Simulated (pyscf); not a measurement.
# `[O]=[Mo](=[O])[Cl]`, doublet

Gas-phase minimum from PySCF at ωB97X-D3(BJ)/def2-SVP, one conformer. Other isomers of [O=Mo(=O)–Cl]• were not searched in full and may lie lower. 

```
Mo
O 1 1.6659
O 1 1.6660 2 111.15
Cl 1 2.2732 2 119.09 3 -144.29
```
Charge 0, spin multiplicity 2.

Properties at ωB97X-D3(BJ)/def2-SVP:

```
Item                                                                                                                                                Result
---------------------------------------------------------------------------------------------------------------------  -----------------------------------
Harmonic wavenumbers, unscaled                                                                                         110, 164, 322, 450, 1042, 1095 cm⁻¹
Zero-point energy                                                                                                                             4.5 kcal/mol
Rotational symmetry number                                                                                                                               1
Entropy of this conformer at 298 K and 1 atm, rigid rotor and harmonic oscillator, modes under 100 cm⁻¹ raised to 100                      322.2 J/(mol K)
Dipole moment                                                                                                                                       1.97 D
Spin expectation value S2                                                                                                                            0.754
```

Single-point totals, which compare only within one level:

| level | total energy (hartree) |
|---|---|
| ωB97X-D3(BJ)/def2-TZVP | -679.07616 |
| PBE/def2-TZVP | -678.76526 |
| r²SCAN/def2-TZVP | -679.00141 |
| B3LYP-D3(BJ)/def2-TZVP | -679.09265 |
| PBE0-D3(BJ)/def2-TZVP | -678.72562 |
| M06-2X/def2-TZVP | -678.84055 |
| ωB97M-D3(BJ)/def2-TZVP | -679.07471 |

The doublet was treated with a single determinant, which doesn't show that it is single-reference: Hartree-Fock/def2-TZVP gives a strongly spin-contaminated S2 of 1.42. Other states, and whether the spin sits on metal or ligand, were not checked. Elements past Kr carry the def2 core potentials, without spin-orbit coupling.
